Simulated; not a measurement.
Reaction (cleavage of the Si–Si bond): `F[SiH2][SiH]1C[SiH2]1` + `CO[SiH](O)F` → `CO[SiH](F)O[SiH2]F` + `C1[SiH2][SiH2]1`

Isolated molecules relaxed with PBE0-D4/def2-TZVP; ΔE leaves out vibrations. CBS: MP2 limit from def2 TZ/QZ plus the TZ coupled-cluster correction, frozen cores. Functionals use def2-TZVPP. B3LYP here is the variant with VWN-RPA as its local correlation; programs differ in this. One conformer a species, not always the lowest.

```csv
level,ΔE (kcal/mol),difference from CCSD(T)/CBS
PBE-D4,-22.5,6.6
r2SCAN-D4,-27.5,1.6
PBE0-D4,-25.0,4.1
B3LYP-D4,-29.2,-0.1
ωB97X-V,-28.8,0.3
ωB97M-V,-29.7,-0.6
B2PLYP,-29.9,-0.8
PBE,-22.3,6.8
r2SCAN,-27.4,1.7
PBE0,-24.8,4.3
B3LYP,-28.9,0.2
HF/def2-TZVPP,-36.1,-7.0
MP2/def2-TZVPP,-30.2,-1.1
SCS-MP2/def2-TZVPP,-31.4,-2.3
CCSD/def2-TZVPP,-30.5,-1.4
CCSD(T)/def2-TZVPP,-29.3,-0.2
HF/def2-QZVPP,-36.8,-7.7
MP2/def2-QZVPP,-30.3,-1.2
SCS-MP2/def2-QZVPP,-31.5,-2.4
HF/CBS(def2),-36.9,-7.8
MP2/CBS(def2),-30.0,-0.9
CCSD/CBS(def2),-30.3,-1.2
CCSD(T)/CBS,-29.1,0
```

Largest T1 diagnostic among the species: 0.013.

From PBE to PBE0 (25 % exact exchange), in def2-TZVPP and without D4, ΔE moves by −2.5 kcal/mol. In def2-TZVPP, CCSD(T) changes the Hartree–Fock value by +6.8 kcal/mol (the triples alone add +1.2 kcal/mol) and MP2 changes it by +5.9 kcal/mol.

CCSD(T)/CBS has its own doubt, a few kJ/mol and more with outer-core shells, so smaller differences from it don't rank the levels.

Wall times of runs on species here (9 to 13 atoms): PBE-D4/def2-TZVPP single point (4 runs), 2 to 6.5 s each on 2 to 4 threads, plus one NVIDIA H100 GPU for one of the runs; PBE0-D4/def2-TZVP vibrational analysis (2 runs), 73 s to 1.8 min each on 2 to 4 threads. They ran on AMD EPYC 7B13 or AMD EPYC 7R13 (where recorded). Some hosts and some GPUs were shared with other jobs. The program was a development build.
